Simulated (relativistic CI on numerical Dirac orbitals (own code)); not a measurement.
**Ac LXII: q coefficients and field-shift factors**

These numbers are calculated, not measured: Dirac-Coulomb-Breit CI, orbitals from a KLI potential per configuration, derivatives by finite differences, unscaled Slater integrals, QED left out (own radial code, finite nucleus).

CI space (outside the closed core [Ne] 3s2): 3p6.3d10, 3p6.3d9.4s, 3p6.3d9.4p, 3p6.3d9.4d, 3p5.3d10.4s, 3p6.3d9.4f, 3p5.3d10.4p, 3p6.3d8.4s2. Levels of other configurations are missing.

With x = (α/α₀)² − 1 an excitation energy changes as ω = ω₀ + qx; K = 2q/ω₀ is the relative enhancement. Terms are leading LS components, so labels can repeat. The field-shift factor is F = δν/δ⟨r²⟩ for the transition from the lowest level.

Lowest level 3p6.3d10 1S_0.

| Level | ω₀ (cm⁻¹) | q (cm⁻¹) | F (GHz/fm²) |
| --- | --- | --- | --- |
| 3p6.3d9.4s 3D_3 | 20078907 | -4.281e+06 | 11700 |
| 3p6.3d9.4s 1D_2 | 20099619 | -4.276e+06 | 11600 |
| 3p6.3d9.4p 3P°_2 | 21198191 | -3.988e+06 | 1680 |
| 3p6.3d9.4p 3F°_3 | 21209569 | -3.99e+06 | 1670 |
| 3p6.3d9.4s 3D_1 | 21379738 | -2.949e+06 | 11700 |
| 3p6.3d9.4s 3D_2 | 21391914 | -2.948e+06 | 11700 |
| 3p6.3d9.4p 3F°_2 | 22497359 | -2.662e+06 | 1750 |
| 3p6.3d9.4p 3D°_1 | 22535542 | -2.65e+06 | 1750 |
| 3p6.3d9.4p 3F°_4 | 23408024 | -999700 | 525 |
| 3p6.3d9.4p 1D°_2 | 23425155 | -1.003e+06 | 559 |
| 3p6.3d9.4p 1P°_1 | 23437493 | -1.002e+06 | 571 |
| 3p6.3d9.4p 3D°_3 | 23461372 | -995200 | 526 |
| 3p6.3d9.4p 3P°_0 | 24675731 | 340200 | 610 |

At this charge energies of transitions that change n are usually good to better than 1 %, and those within a shell (Δn = 0) to a few per cent.

Problem. Which transition from the lowest level has the largest |K|?

Solution. 3p6.3d9.4s 3D_3 at 20078907 cm⁻¹, K = -0.426.
